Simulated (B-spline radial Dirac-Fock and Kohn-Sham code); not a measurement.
**Ac²⁺: non-radiative channels of the 1s vacancy**

System: the Ac²⁺ ion, [Rn] 7s1.

Level of theory: a relativistic independent-particle model: LDA orbitals of the hole state, radiative multipoles to third order, Auger rates from the Coulomb interaction with a continuum orbital, Dirac-Fock energies; an atomic code on a B-spline grid. Kinetic energies are configuration averages from the vacuum level; the two-hole energies are estimated from single-hole states. The rates lack the Breit term, which in heavy atoms raises K-L1L1 and K-L1L2.

| transition | kinetic energy (eV) | width (meV) | share (%) |
| --- | --- | --- | --- |
| K-L1L1 | 66728.1 | 185 | 9.5 |
| K-L1L2 | 67503.0 | 287 | 14.7 |
| K-L2L2 | 68178.9 | 21.0 | 1.1 |
| K-L1L3 | 70747.5 | 174 | 8.9 |
| K-L2L3 | 71456.5 | 385 | 19.8 |
| K-L3L3 | 74695.3 | 129 | 6.6 |
| K-L1M1 | 81753.5 | 75.5 | 3.9 |
| K-L1M2 | 82083.1 | 66.7 | 3.4 |
| K-L2M1 | 82512.4 | 47.2 | 2.4 |
| K-L1M3 | 82838.9 | 42.2 | 2.2 |
| K-L2M3 | 83602.2 | 78.9 | 4.0 |
| K-L1N1 | 85548.3 | 19.8 | 1.0 |
| K-L3M1 | 85729.1 | 27.6 | 1.4 |
| K-L3M2 | 86063.3 | 68.8 | 3.5 |
| K-L2N3 | 86665.8 | 19.7 | 1.0 |
| K-L3M3 | 86823.0 | 53.5 | 2.7 |

The listed channels hold 86 % of the non-radiative rate. Summed by principal shells, of 1.95 eV in all: KLL 60.6 %, KLM 26.2 %, KLN 6.7 %, KMM 2.7 %, KLO 1.5 %, KMN 1.4 %.

Values without a named source are computed, but for edge energies of neutral atoms, which are taken from tables.
